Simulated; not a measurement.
Fractional charge and spin in the 6p shell of actinium: the spin-up occupation runs from 2 to 3 and the spin-down occupation from 2 to 3; the fullest corner is Ac2+, [Hg] 7s(up 0.5, down 0.5) 6p(up 3, down 3). Method: scalar-relativistic Kohn-Sham, LDA (Slater exchange, Perdew-Wang correlation), spin-polarised, spherical densities, point nucleus; computed with a radial shooting solver on a logarithmic mesh with Libxc functionals. Energy (eV) minus the two flat planes that join the four corners (they meet along the diagonal where the two added fractions sum to one electron); zero is where a piecewise linear energy would lie.

down \ up       2    2.25     2.5    2.75       3
2           0.000  -1.029  -1.367  -1.022   0.000
2.25       -1.029  -1.324  -0.938   0.123  -0.975
2.5        -1.367  -0.938   0.164  -0.895  -1.295
2.75       -1.022   0.123  -0.895  -1.256  -0.967
3           0.000  -0.975  -1.295  -0.967   0.000

Corners above the fullest one (they belong to Ac3+ and the next ion): (up 3, down 2) 39.142 eV, (up 2, down 3) 39.142 eV, (up 2, down 2) 89.596 eV. With half an added electron in each spin the energy lies 0.164 eV from the planes, and with half an added electron in spin up alone -1.367 eV. The planes are only a guide here: the flat-plane condition holds for ground states with one frontier orbital, while this shell lies below other occupied shells, so the corners above the fullest one are inner-hole states and not the ground states of those ions.

Cost: 15 timed runs behind this took 0.43 to 0.45 s of wall time each (median 0.43 s), on one thread (processor not recorded).
